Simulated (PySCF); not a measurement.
Predicted microwave data (PBE0/pcSseg-1 in PySCF (dipole) on a GFN2-xTB geometry, gas phase) for one isomer of C8H11P:

* Rotational constants: A = 3818, B = 734.5, C = 676.6 MHz
* Dipole components: |μa| = 1.06 D, |μb| = 0.10 D, |μc| = 1.17 D
* Inertial defect: -73.51 u·Å²
* κ: -0.96

**Question.** Which structure is it? (One computed conformer of each.)
A. `[CH:1]#[C:2][CH2:3][P@@:4]1(=[CH2:5])[CH:6]=[C:7]1[CH2:8][CH3:9]` with C2–C3–P4–C5 70°, C6–C7–C8–C9 -5°
B. `[CH3:1][PH:2][c:3]1[cH:4][cH:5][cH:6][cH:7][c:8]1[CH3:9]` with C1–P2–C3–C4 94°
C. `[CH3:1][CH:2]=[C:3]=[P:4][C:5]1=[CH:6][CH2:7][CH2:8][CH2:9]1` with C3–P4–C5–C6 175°, C5–C6–C7–C8 -12°, C6–C7–C8–C9 19°, C7–C8–C9–C5 -19°, P4–C5–C9–C8 -169°
D. `[CH3:1][PH:2][c:3]1[cH:4][cH:5][c:6]([CH3:7])[cH:8][cH:9]1` with C1–P2–C3–C4 104°

**Answer.** D. It is CPc1ccc(C)cc1, a near-prolate asymmetric top, point group C1. The candidates at the same level (rigid rotor, commonest isotopes):

```tsv
SMILES	A (MHz)	B (MHz)	C (MHz)	μa (D)	μb (D)	μc (D)	Δ (u·Å²)	point group	rotor
C#CC[P@@]1(=C)C=C1CC	1890	966.0	781.5	1.82	0.62	1.96	-143.90	C1	asymmetric top
CPc1ccccc1C	2318	1089	838.2	0.44	0.04	1.12	-79.06	C1	asymmetric top
CC=C=PC1=CCCC1	2741	771.1	629.7	0.17	1.84	0.17	-37.19	C1	asymmetric top
CPc1ccc(C)cc1	3818	734.5	676.6	1.06	0.10	1.17	-73.51	C1	near-prolate asymmetric top
```

`CPc1ccccc1C` has B 48 % too high; `C#CC[P@@]1(=C)C=C1CC` has A 51 % too low; `CC=C=PC1=CCCC1` has A 28 % too low. No structure here is proved a minimum.

Cost: 4 timed runs behind this (PBE0/pcSseg-1 NMR shielding; inputs of 20 atoms) took 38 to 43 s of wall time each, on one thread of Arm Neoverse V1 or Intel Xeon 6975P-C. The hosts were shared with other jobs.
